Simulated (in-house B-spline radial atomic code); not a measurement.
Ionisation energies with and without relativity, with size and susceptibility from the Dirac run. Dirac energy differences include first-order Breit, QED and recoil terms. NIST's values go from ground level to ground level; the uncertainty of those that are theory runs from under 0.1 % in few-electron ions to several per cent in heavy many-electron ones. Computed with an all-electron radial atomic-structure program (B-spline basis): non-relativistic Hartree-Fock and Dirac-Hartree-Fock, averages of the configuration (point nuclei without relativity, finite nuclei with it).

Some pairs differ by more than the removed electron.

```json
{"ion": "Ti+", "configuration": "[Ar] 3d2 4s1", "configuration after": "[Ar] 3d2", "ionisation non-relativistic (eV)": "12.638", "ionisation Dirac Breit and QED (eV)": "12.715", "tabulated value (eV)": "13.5755", "tabulated kind": "measured", "radius at density 0.001 (bohr)": "4.219", "diamagnetic susceptibility (10⁻⁶ cm³/mol)": "-23.372"}
{"ion": "Zr+", "configuration": "[Kr] 4d2 5s1", "configuration after": "[Kr] 4d2", "ionisation non-relativistic (eV)": "11.647", "ionisation Dirac Breit and QED (eV)": "11.918", "tabulated value (eV)": "13.13", "tabulated kind": "measured", "radius at density 0.001 (bohr)": "4.513", "diamagnetic susceptibility (10⁻⁶ cm³/mol)": "-36.404"}
{"ion": "Hf+", "configuration": "[Xe] 4f14 5d1 6s2", "configuration after": "[Xe] 4f14 5d2", "ionisation non-relativistic (eV)": "10.322", "ionisation Dirac Breit and QED (eV)": "13.584", "tabulated value (eV)": "14.61", "tabulated kind": "tabulated theory", "radius at density 0.001 (bohr)": "4.676", "diamagnetic susceptibility (10⁻⁶ cm³/mol)": "-46.43"}
{"ion": "Rf+", "configuration": "[Rn] 5f14 6d1 7s2", "configuration after": "[Rn] 5f14 7s2", "ionisation non-relativistic (eV)": "16.216", "ionisation Dirac Breit and QED (eV)": "12.842", "tabulated value (eV)": "14.35", "tabulated kind": "tabulated theory", "radius at density 0.001 (bohr)": "4.643", "diamagnetic susceptibility (10⁻⁶ cm³/mol)": "-57.615"}
```

Timing: 16 timed runs behind this took 0.05 to 3.6 s of wall time each (median 0.56 s), on one thread (processor not recorded).
